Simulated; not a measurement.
Starting geometry of a relaxation: [C3H11OSi]+ (intended: SMILES C[Si](C)(C)[OH2+]), bond C3-H9 stretched by 0.5 A.

```xyz
16

C     -0.0196     1.6173    -1.1028
Si     0.1874    -0.0264    -0.1965
C     -0.5964    -1.5748    -0.9391
C      1.6379    -0.2073     0.9977
O     -1.2629     0.2281     1.2600
H      0.6784     1.6860    -1.9336
H      0.1761     2.4710    -0.4574
H     -1.0174     1.7363    -1.5208
H     -0.7622    -2.7280     0.1408
H      0.0197    -1.9772    -1.7388
H     -1.5777    -1.3773    -1.3666
H      1.4964    -1.0394     1.6841
H      2.5603    -0.3956     0.4543
H      1.7997     0.6905     1.5933
H     -1.1181     0.7383     2.0659
H     -2.2012     0.1586     1.0601
```
Charge +1, spin multiplicity 1.

Level of theory: PBE0/def2-TZVP, restricted.

After 9 energy evaluations the energy has fallen by 2.09 eV and the intended bonds are there. Against the start: Newly counted as bonds: C3–H9 (1.59 → 1.09 Å). The end point (Cs): minimum.

Final geometry:
Bonds (Å): C1–Si2 1.841, C1–H6 1.095, C1–H7 1.093, C1–H8 1.093, Si2–C3 1.840, Si2–C4 1.840, Si2–O5 1.882, C3–H9 1.092, C3–H10 1.095, C3–H11 1.093, C4–H12 1.092, C4–H13 1.095, C4–H14 1.093, O5–H15 0.968, O5–H16 0.968; angles (°): Si2–C1–H6 108.6, Si2–C1–H7 112.4, Si2–C1–H8 112.4, H6–C1–H7 107.1, H6–C1–H8 107.1, H7–C1–H8 108.9, C1–Si2–C3 116.0, C1–Si2–C4 116.1, C1–Si2–O5 103.9, C3–Si2–C4 117.2, C3–Si2–O5 99.7, C4–Si2–O5 99.5, Si2–C3–H9 112.2, Si2–C3–H10 108.5, Si2–C3–H11 112.6, H9–C3–H10 107.5, H9–C3–H11 109.2, H10–C3–H11 106.7, Si2–C4–H12 112.2, Si2–C4–H13 108.5, Si2–C4–H14 112.7, H12–C4–H13 107.4, H12–C4–H14 109.2, H13–C4–H14 106.6, Si2–O5–H15 121.7, Si2–O5–H16 121.9, H15–O5–H16 110.2.

Bonds are judged by distance (1.2 times the sum of covalent radii, 1.32 for bridging hydrogen, 1.5 where pieces are held stiffly; atoms across a flat four-ring of two O, N, S or halogen bridges, and doubly bridged s-block atoms, are not joined).

The first relaxation and Hessian took roughly 15 core-minutes.
